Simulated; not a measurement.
Reactions of CH₆SSeSi (`C[Se][SiH2]S`).

Computed with an electronic-structure code on PBE0-D4/def2-TZVP structures; ΔE is electronic, products minus reactants. CBS: MP2 limit from def2 TZ/QZ plus the TZ coupled-cluster correction, frozen cores. This one scheme is used for every species, atoms too. Functionals use def2-TZVPP. No spin–orbit coupling; open shells (•) take unrestricted orbitals. Spin–orbit coupling would lower the free atoms: a little for C, S, Si; clearly for Se. For Ga, Ge, Se outer-core shells are correlated without core-valence functions, so the limit isn't a true one: a few kJ/mol of doubt a bond, and 10 to 20 or more in all where bonds break to atoms. Scalar relativity is left out up to krypton. One conformer a species, not always the lowest.

```json
{"reaction": "`C[Se][SiH2]S` → `C[SiH](S)[SeH]`", "HF/CBS(def2) (kJ/mol)": "-48", "PBE-D4 (kJ/mol)": "-47", "PBE0-D4 (kJ/mol)": "-50", "B2PLYP (kJ/mol)": "-48", "CCSD(T)/CBS(def2) (kJ/mol)": "-50"}
{"reaction": "`C[Se][SiH2]S` + CH₄ → `C[SiH2][Se]C` + H₂S", "HF/CBS(def2) (kJ/mol)": "65", "PBE-D4 (kJ/mol)": "73", "PBE0-D4 (kJ/mol)": "72", "B2PLYP (kJ/mol)": "69", "CCSD(T)/CBS(def2) (kJ/mol)": "69"}
{"reaction": "`C[Se][SiH2]S` → `[SH]`• + `C[Se][SiH2]`•", "HF/CBS(def2) (kJ/mol)": "267", "PBE-D4 (kJ/mol)": "371", "PBE0-D4 (kJ/mol)": "372", "B2PLYP (kJ/mol)": "361", "CCSD(T)/CBS(def2) (kJ/mol)": "384"}
{"reaction": "`C[Se][SiH2]S` + `[OH][GaH][SeH]` → `C[O][GaH][SeH]` + `S[SiH2][SeH]`", "HF/CBS(def2) (kJ/mol)": "45", "PBE-D4 (kJ/mol)": "60", "PBE0-D4 (kJ/mol)": "60", "B2PLYP (kJ/mol)": "57", "CCSD(T)/CBS(def2) (kJ/mol)": "62"}
{"reaction": "`C[Se][SiH2]S` → C• + 6 H• + S• + Se• + Si•", "HF/CBS(def2) (kJ/mol)": "2346", "PBE-D4 (kJ/mol)": "3235", "PBE0-D4 (kJ/mol)": "3204", "B2PLYP (kJ/mol)": "3155", "CCSD(T)/CBS(def2) (kJ/mol)": "3220"}
{"reaction": "`C[Se][SiH2]S` + H₂ → `S[SiH2][SeH]` + CH₄", "HF/CBS(def2) (kJ/mol)": "-91", "PBE-D4 (kJ/mol)": "-63", "PBE0-D4 (kJ/mol)": "-68", "B2PLYP (kJ/mol)": "-73", "CCSD(T)/CBS(def2) (kJ/mol)": "-66"}
{"reaction": "`C[Se][SiH2]S` + `[F][GeH3]` → `[F][GeH2][SiH2]S` + `C[SeH]`", "HF/CBS(def2) (kJ/mol)": "61", "PBE-D4 (kJ/mol)": "54", "PBE0-D4 (kJ/mol)": "57", "B2PLYP (kJ/mol)": "58", "CCSD(T)/CBS(def2) (kJ/mol)": "62"}
{"reaction": "`C[Se][SiH2]S` → `C[SeH]` + `[SiH]S`", "HF/CBS(def2) (kJ/mol)": "215", "PBE-D4 (kJ/mol)": "227", "PBE0-D4 (kJ/mol)": "241", "B2PLYP (kJ/mol)": "220", "CCSD(T)/CBS(def2) (kJ/mol)": "235"}
{"reaction": "`C[Se][SiH2]S` + `[OH][GeH2][O][SiH3]` → `C[Se][SiH2]O` + `[SiH3][O][GeH2][SH]`", "HF/CBS(def2) (kJ/mol)": "-44", "PBE-D4 (kJ/mol)": "-35", "PBE0-D4 (kJ/mol)": "-37", "B2PLYP (kJ/mol)": "-39", "CCSD(T)/CBS(def2) (kJ/mol)": "-38"}
{"reaction": "`C[Se][SiH2]S` + CH₃OH → `CO[SiH2][Se]C` + H₂S", "HF/CBS(def2) (kJ/mol)": "-45", "PBE-D4 (kJ/mol)": "-21", "PBE0-D4 (kJ/mol)": "-23", "B2PLYP (kJ/mol)": "-36", "CCSD(T)/CBS(def2) (kJ/mol)": "-33"}
```

Largest T1 diagnostic: 0.016, for `[SiH]S`.

Wall times of runs on species here (2 to 13 atoms): PBE-D4/def2-TZVPP single point (20 runs), 0.1 to 3.5 s each on 2 to 4 threads, plus one NVIDIA H100 GPU for one of the runs; PBE0-D4/def2-TZVPP single point (20 runs), 0.05 to 7 s each on 2 to 4 threads, plus one NVIDIA H100 GPU for one of the runs; PBE0-D4/def2-TZVP relaxation (20 runs), 0.15 to 66 s each on 2 to 4 threads, plus one NVIDIA H100 GPU for one of the runs; PBE0-D4/def2-TZVP vibrational analysis (13 runs), 0.15 s to 2.5 min each on 2 to 4 threads; CCSD(T)/def2-TZVPP single point (20 runs), 0.1 s to 3.9 min each on 2 to 4 threads, plus one NVIDIA H100 GPU for one of the runs. They ran on various AMD EPYC and Arm Neoverse processors (where recorded). Some hosts and some GPUs were shared, so the times are rough. The program was a development build.
